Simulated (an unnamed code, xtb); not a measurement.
**C2H2LiO: which of two structures lies lower**

We compare I, a doublet given by its coordinates, with II, a doublet given by its coordinates. Both are isolated molecules in the gas phase, relaxed with B3LYP-D3(BJ)/def2-SVP.

I (Å):

```yaml
atoms:
  - { symbol: C, position_ang: [0.8657, -0.0933, 1.4320] }
  - { symbol: C, position_ang: [0.3382, 0.7675, 2.4179] }
  - { symbol: Li, position_ang: [2.2781, 1.2284, 2.4316] }
  - { symbol: O, position_ang: [2.1302, -0.2701, 1.3554] }
  - { symbol: H, position_ang: [0.2400, -0.5798, 0.6455] }
  - { symbol: H, position_ang: [-0.7369, 0.6766, 2.6235] }
```

Close contacts (Å): C1–C2 1.41, C1–Li3 2.18, C1–O4 1.28, C2–Li3 1.99, Li3–O4 1.85, C1–H5 1.12, C2–H6 1.10.

II (Å):

```yaml
atoms:
  - { symbol: C, position_ang: [0.1674, -0.2351, 0.3345] }
  - { symbol: C, position_ang: [-0.9607, -0.7246, 0.8591] }
  - { symbol: Li, position_ang: [1.4073, 0.1640, -2.2396] }
  - { symbol: O, position_ang: [0.6575, -0.0877, -0.8314] }
  - { symbol: H, position_ang: [-1.7514, -1.1382, 0.2120] }
  - { symbol: H, position_ang: [-1.1283, -0.7279, 1.9379] }
```

Close contacts (Å): C1–C2 1.34, C1–O4 1.27, Li3–O4 1.62, C2–H5 1.10, C2–H6 1.09.

Quicker runs give these differences E(II) − E(I): GFN2-xTB −13.0 kcal/mol; HF/STO-3G +15.2 kcal/mol (at GFN2-xTB geometries); r2SCAN-D4/def2-SVP −4.8 kcal/mol (at GFN2-xTB geometries).

Which of the two would you expect CCSD(T)/def2-TZVP electronic energies to favour?

Structure II; the calculation gives E(II) − E(I) = −5.6 kcal/mol.

How the difference moves with the method:

```csv
level,geometry,E(II) − E(I) (kcal/mol),departure from the last row (kcal/mol),"job, with rough time for the two"
GFN2-xTB,GFN2-xTB,−13.0,−7.4,optimisation
HF/STO-3G,GFN2-xTB,+15.2,+20.8,"single point, 3.1 s"
r2SCAN-D4/def2-SVP,GFN2-xTB,−4.8,+0.8,"single point, 10 s"
B3LYP-D3(BJ)/def2-SVP,B3LYP-D3(BJ)/def2-SVP,−7.4,−1.8,"optimisation, 2.9 min"
HF/def2-TZVP,B3LYP-D3(BJ)/def2-SVP,−5.1,+0.5,part of the CCSD(T) run
MP2/def2-TZVP,B3LYP-D3(BJ)/def2-SVP,−6.8,−1.3,part of the CCSD(T) run
CCSD(T)/def2-TZVP,B3LYP-D3(BJ)/def2-SVP,−5.6,,"single point, 3.5 min"
```

HF/STO-3G puts the two in the other order. The largest departure from CCSD(T)/def2-TZVP is that of HF/STO-3G, 20.8 kcal/mol.

With harmonic frequencies from B3LYP-D3(BJ)/def2-SVP (ideal gas, rigid rotor, one conformer each, 298.15 K, 1 atm): the zero-point term adds +0.2 kcal/mol; ΔH is −5.0 and ΔG −5.6 kcal/mol.

Open shells are spin-unrestricted, with notable spin contamination under HF/STO-3G. The correlated steps freeze 3 core orbitals; the last core shell of Li is correlated, in a basis made for valence electrons. Mirror images aren't counted in ΔG. Run with the unnamed code, xtb 6.7.1; the last row on 1 thread of Intel(R) Xeon(R) Processor @ 2.50GHz (Skylake/Cascade Lake) on a shared host.
